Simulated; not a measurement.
(1) Predict a relaxed structure of fac-Cr(maa)3 (C₁₅H₂₁CrO₉), charge 0, quartet, at PBE-D4/def2-SVP.

Answers

(1) 
```xyz
46

C    -0.9332   -1.5721   -2.4380
C    -0.8798   -1.8631   -3.9194
C    -1.8726   -2.2250   -1.6294
C    -1.9713   -1.9952   -0.2316
C    -3.0536   -2.5017    1.8058
C     1.6854    2.1912   -1.2655
C     3.0237    2.7450   -1.6950
C     0.5317    2.9773   -1.3837
C    -0.7544    2.5122   -1.0014
C    -3.0659    2.9583   -0.8101
C     2.1334   -1.8384    1.1558
C     3.0179   -3.0592    1.0588
C     2.1201   -1.0748    2.3303
C     1.3092    0.0808    2.4833
C     0.6148    1.8670    3.8638
Cr    0.2410   -0.1061   -0.2160
O    -0.0653   -0.7088   -2.0315
O    -2.9342   -2.7041    0.3962
O    -1.2647   -1.2091    0.4673
O     1.7276    0.9852   -0.8100
O    -1.7572    3.3993   -1.1780
O    -1.0469    1.3766   -0.5214
O     1.4382   -1.5969    0.0964
O     1.4124    0.6952    3.6815
O     0.5161    0.5786    1.6296
H    -1.0099   -0.9175   -4.4848
H     0.1267   -2.2514   -4.1785
H    -1.6470   -2.5919   -4.2391
H    -2.5700   -2.9473   -2.0703
H    -3.8668   -3.1716    2.1396
H    -3.3059   -1.4470    2.0400
H    -2.1084   -2.7535    2.3292
H     3.7338    2.6920   -0.8445
H     3.4424    2.1038   -2.4980
H     2.9580    3.7877   -2.0562
H     0.5989    3.9951   -1.7861
H    -3.7424    3.8047   -1.0276
H    -3.1134    2.6962    0.2668
H    -3.3676    2.0651   -1.3950
H     2.3950   -3.9471    0.8255
H     3.7210   -2.9334    0.2098
H     3.5913   -3.2454    1.9853
H     2.7516   -1.3616    3.1796
H     0.8426    2.2323    4.8817
H    -0.4663    1.6349    3.7730
H     0.8641    2.6435    3.1117
```
Point group C3 (tolerance 0.1 Å). The metal has 6 neighbours: O 1.94 Å, O 1.99 Å, O 1.94 Å, O 1.99 Å, O 1.94 Å, O 1.99 Å. This is one stationary point.

Single mean-field runs in def2-SVP are fitted with def2-universal-jkfit.

Time and hardware: the PBE-D4/def2-SVP relaxation behind this (46 atoms in its input) took 20 s of wall time on one NVIDIA H100 GPU, with 2 threads of AMD EPYC 7R13. The command was `dft run in.yaml --threads 2 --pin off --events-out ev --progress --plain --max-ram 22528MiB --backend cuda --devices 0, --max-vram 18GiB`. The host and GPU were shared, and the program was a development build.
